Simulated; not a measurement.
A nudged elastic band was laid between two geometries of C2H7In + FH (12 atoms, charge 0, multiplicity 1).

Computed with UKS PBE0-D4/def2-mTZVP.

```
movable images  : 7
climbing image  : yes
spring          : 5.0 eV/Å²
optimiser       : quadratic models (default)
start path      : through a guess of the saddle point
force threshold : 0.05 eV/Å
iteration limit : 60
end points      : relaxed
```

Image 0:

```xyz
12
Properties=species:S:1:pos:R:3
In 0.027 0.265 0.297
H 1.258 0.737 1.511
C 0.080 1.364 -1.554
C -1.418 -1.197 0.938
H 2.349 -0.417 0.958
F 2.447 -1.097 0.308
H -0.660 0.996 -2.266
H 1.070 1.286 -2.007
H -0.116 2.424 -1.371
H -2.165 -0.727 1.583
H -0.934 -1.988 1.512
H -1.937 -1.644 0.090
```

Image 8:

```xyz
12
Properties=species:S:1:pos:R:3
In -0.024 -0.337 -0.356
H 1.683 0.877 1.889
C 0.187 1.369 -1.630
C -1.385 -1.313 0.974
H 2.060 0.328 1.550
F 1.646 -1.430 -0.473
H -0.437 1.269 -2.519
H 1.229 1.446 -1.939
H -0.103 2.285 -1.113
H -2.049 -0.605 1.469
H -0.811 -1.857 1.724
H -1.996 -2.031 0.424
```

(1) Which bonds break or form, and what moves?

(2) What energy profile does the band end with?

(3) What is the geometry of the highest image?

(4) What are the harmonic wavenumbers there?

## Answers

(1) Bonds broken: In1–H2, H5–F6. Bonds formed: In1–F6, H2–H5. C2H7In + FH becomes C2H6FIn + H2.

(2) The run converged. The highest image is number 6 of 0 to 8, 0.31 eV above the first end and 0.84 eV above the last; the last end lies 0.53 eV below the first. A vibrational analysis at the climbing image gives one clearly imaginary mode, 970i cm⁻¹: a first-order saddle point. The orbitals were unrestricted but ended closed-shell.

```
image  path coordinate (Å)  energy (eV)  In1–H2 (Å)  H5–F6 (Å)  In1–F6 (Å)
    0                 0.00         0.00        1.79       0.95        2.78
    1                 0.33         0.00        1.79       0.95        2.76
    2                 0.67         0.00        1.79       0.95        2.77
    3                 1.00         0.00        1.80       0.95        2.75
    4                 1.34         0.02        1.81       0.95        2.66
    5                 1.67         0.11        1.88       0.99        2.46
    6                 2.01         0.31        2.03       1.19        2.27
    7                 2.84        -0.45        2.59       2.03        2.02
    8                 3.67        -0.53        3.07       2.71        2.00
```

(3) 
```xyz
12
Properties=species:S:1:pos:R:3
In -0.002 0.040 0.040
H 1.327 0.640 1.448
C 0.206 1.388 -1.604
C -1.363 -1.289 1.011
H 1.846 -0.108 0.997
F 2.014 -0.983 0.207
H -0.486 1.150 -2.412
H 1.228 1.324 -1.978
H 0.021 2.413 -1.280
H -1.964 -0.752 1.747
H -0.790 -2.060 1.526
H -2.037 -1.763 0.297
```

(4) 970i, 42, 48, 107, 111, 133, 333, 403, 499, 551, 704, 735, 771, 789, 920, 1225, 1239, 1243, 1477, 1478, 1480, 1482, 1611, 1709, 3067, 3068, 3152, 3152, 3163, 3164 cm⁻¹.

Time of the run: 30 min on 4 threads of Arm Neoverse N1, with other jobs on the host, peak memory 0.41 GiB.
